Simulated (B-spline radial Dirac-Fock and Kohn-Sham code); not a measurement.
## The Es atom: differential elastic cross section for electrons at 200 eV

These are calculated numbers from a radial B-spline solver; the model is relativistic (Dirac) partial waves in the static field of the Dirac-Fock atom with Furness-McCarthy exchange, without polarisation or absorption potentials. Below a few hundred eV the neglected polarisation potential matters, most of all at small angles.

Input of the calculation (task.json; shells as n, l, electrons):

```json
{"items": [{
  "Z": 99,
  "q": 0,
  "cfg": [[1, 0, 2], [2, 0, 2], [2, 1, 6], [3, 0, 2], [3, 1, 6], [3, 2, 10], [4, 0, 2], [4, 1, 6], [4, 2, 10], [4, 3, 14], [5, 0, 2], [5, 1, 6], [5, 2, 10], [5, 3, 11], [6, 0, 2], [6, 1, 6], [7, 0, 2]],
  "A": 252,
  "rrms": 5.8505,
  "do": "elastic",
  "energies": [[200, 0]],
  "theta": [0, 1, 2, 3, 5, 7, 10, 15, 20, 25, 30, 40, 50, 60, 70, 80, 90, 100, 110, 120, 130, 140, 150, 160, 170, 180]
}]}
```

Run with: `python xray2_run.py task.json out`

| θ (°) | dσ/dΩ (a₀²/sr) | Sherman function |
| --- | --- | --- |
| 0 | 121 | 0.000 |
| 1 | 119 | 0.000 |
| 2 | 112 | -0.001 |
| 3 | 103 | -0.001 |
| 5 | 78.3 | -0.002 |
| 7 | 52.7 | -0.005 |
| 10 | 24.3 | -0.013 |
| 15 | 5.47 | -0.061 |
| 20 | 2.78 | -0.076 |
| 25 | 2.99 | -0.010 |
| 30 | 2.85 | 0.052 |
| 40 | 1.30 | 0.228 |
| 50 | 0.425 | 0.333 |
| 60 | 0.518 | -0.209 |
| 70 | 0.662 | -0.342 |
| 80 | 0.850 | -0.189 |
| 90 | 1.00 | -0.016 |
| 100 | 0.658 | 0.114 |
| 110 | 0.127 | 0.486 |
| 120 | 0.222 | -0.055 |
| 130 | 0.702 | -0.100 |
| 140 | 0.596 | -0.121 |
| 150 | 0.126 | -0.275 |
| 160 | 0.640 | 0.003 |
| 170 | 2.26 | 0.005 |
| 180 | 3.19 | 0.000 |

The total elastic cross section is 17.0 a₀², the first transport cross section 7.82 a₀² and the second, weighted with (3/2) sin²θ, 8.60 a₀². The mean deflection is ⟨1 − cos θ⟩ = 0.459, and 20 % of the collisions scatter beyond 90°.

On this grid of angles the cross section has minima near 20°, 50°, 110°, 150°, from interference among the few low partial waves with large phase shifts.
